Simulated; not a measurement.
The numbers below are computed, except where a source is named.
All-electron atom: Np III in [Rn] 5f5.

Code: a radial shooting solver on a logarithmic mesh with Libxc functionals. Model: scalar-relativistic Kohn-Sham, B86b exchange with PBE correlation, spin-polarised, spherical densities, finite nucleus; open shells are filled with parallel spins first (spin-orbit coupling, left out, can overturn this in heavy ions); Fermi nuclear charge, rms radius 5.7436 fm.

Energy parts (eV):
total: -782315.62
kinetic: 922939.87
electron-nucleus: -1982001.52
Hartree: 289882.63
exchange-correlation: -13136.61

Orbitals (lengths in bohr, moments of r in powers of bohr):
orbital  occ.  eigenvalue (eV)       <r^4>
1s down     1        -119042.2   1.850e-07
1s up       1        -119042.2   1.850e-07
2s up       1        -22360.79  0.00002520
2s down     1        -22360.78  0.00002520
2p up       3        -18522.25  0.00002316
2p down     3        -18522.24  0.00002316
3s up       1        -5673.582   0.0008879
3s down     1        -5673.147   0.0008878
3p up       3        -4610.186    0.001067
3p down     3        -4609.732    0.001066
3d up       5        -3699.526   0.0008247
3d down     5        -3699.175   0.0008245
4s up       1        -1462.372     0.01784
4s down     1        -1462.091     0.01785
4p up       3        -1114.915     0.02489
4p down     3        -1114.686     0.02488
4d up       5        -769.4193     0.03120
4d down     5        -769.1693     0.03117
4f up       7        -405.2247     0.03543
4f down     7        -404.8138     0.03532
5s up       1        -334.3621      0.3199
5s down     1        -332.9273      0.3171
5p up       3        -226.6788      0.5305
5p down     3        -224.7353      0.5248
5d up       5        -114.4464       1.097
5d down     5        -111.9598       1.085
6s up       1         -61.1813       7.861
6s down     1         -58.4531       8.137
6p up       3         -35.7494       19.27
6p down     3         -33.5874       20.65
5f up       5         -15.2665       14.92
7s up       0         -14.6164       270.7
7s down     0         -13.7918       289.9
6d up       0         -13.5209       127.8
5f down     0         -12.6793       19.83
6d down     0         -12.3554       148.2

The highest occupied level is 5f up at -15.266 eV. The density falls to 0.001 e/bohr^3 at r = 3.78 bohr.

Cost: the calculation behind this took 0.35 s of wall time on one thread (processor not recorded).
